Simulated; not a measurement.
All-electron atom: Db4+ in [Hg] 5f14 6p5 6d1 7s1 (not the ground configuration). All-electron calculation, scalar-relativistic Kohn-Sham, RPBE, spin-unpolarised, spherical densities, point nucleus. Program: a radial shooting solver on a logarithmic mesh with Libxc functionals. Some entries of the table are withheld. Estimate them.

orbital  occ.  eigenvalue (Ry)  <r^2> (bohr^2)
1s          2        -11938.23       0.0001740
2s          2        -2358.882        0.002556
2p          6        -1840.686        0.002515
3s          2        -622.2516         0.01651
3p          6        -482.7371         0.01901
3d         10        -387.9019         0.01607
4s          2              (1)         0.07431
4p          6        -127.8739         0.09124
4d         10        -91.72289         0.09841
4f         14        -56.37193         0.09105
5s          2        -44.01052          0.2958
5p          6        -29.33487          0.3901
5d         10              (2)          0.5161
6s          2         -9.48002           1.342
6p          5         -5.87958           2.087
5f         14         -5.02231          0.9252
6d          1         -3.00067           4.061
7s          1         -2.91315           6.716
7p          0         -2.10081           10.66
7d          0         -1.36196           19.10
6f          0         -1.30649           13.95

Answer. 
(1) 4s eigenvalue (Ry): -173.0616
(2) 5d eigenvalue (Ry): -16.64009

The calculation behind this needed 0.22 s of wall time on one thread of Arm Neoverse V2. The host was shared with other jobs.
